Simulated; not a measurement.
Species: Np25+. Configuration: [Xe] 4f14 (the NIST ground configuration).

Method: scalar-relativistic Kohn-Sham, PBEsol, spin-polarised, spherical densities, point nucleus; computed with a radial shooting solver on a logarithmic mesh with Libxc functionals.

Energy parts (hartree):
| part | energy |
|---|---|
| total | -28520.3435 |
| kinetic | 33788.7305 |
| electron-nucleus | -70827.5117 |
| Hartree | 8968.1525 |
| exchange-correlation | -449.7148 |

Orbitals (lengths in bohr, moments of r in powers of bohr; r(max) is where P^2 peaks):
orbital,occ.,eigenvalue (hartree),<1/r>,r(max),<r^2>,<r^4>
1s,2,-4403.574,125.5,0.007955,0.0002534,1.842e-07
2s,2,-845.7172,29.56,0.04746,0.003781,0.00002510
2p,6,-703.5026,24.49,0.04071,0.003404,0.00002315
3s,2,-231.2474,10.89,0.1344,0.02419,0.0008827
3p,6,-191.8813,9.467,0.1375,0.02607,0.001062
3d,10,-158.5100,8.775,0.1124,0.02170,0.0008191
4s,2,-75.70375,4.775,0.2985,0.1106,0.01743
4p,6,-62.77658,4.193,0.3194,0.1290,0.02411
4d,10,-50.05043,3.801,0.3216,0.1392,0.02946
4f,14,-36.67605,3.477,0.2773,0.1339,0.03086
5s,2,-32.65476,2.290,0.6037,0.4262,0.2473
5p,6,-28.17749,2.038,0.6606,0.5102,0.3559
5d,0,-23.39526,1.822,0.7165,0.6089,0.5149
6s,0,-18.25508,1.324,1.082,1.246,2.052
6p,0,-16.27774,1.204,1.181,1.468,2.855

The highest occupied level is 5p at -766.75 eV. The density falls to 0.001 e/bohr^3 at r = 1.54 bohr. Summed over all electrons, <r^2> = 8.626 bohr^2, which gives a Langevin (diamagnetic) susceptibility term of -6.83 x 10^-6 cm^3/mol. For comparison, the ionisation energy in NIST's Atomic Spectra Database is 770 eV (theoretical). In exact Kohn-Sham theory the highest level is minus the ionisation energy; the functional's error, spin-orbit coupling or QED terms that a run lacks, the filling of open shells and the uncertainty of a tabulated value can all part the two.

Beside tabulated values, note that scalar-relativistic runs lack spin-orbit coupling.

Time and hardware: the calculation behind this took 0.39 s of wall time on one thread of Arm Neoverse N1. The host was shared with other jobs, which can slow a run.
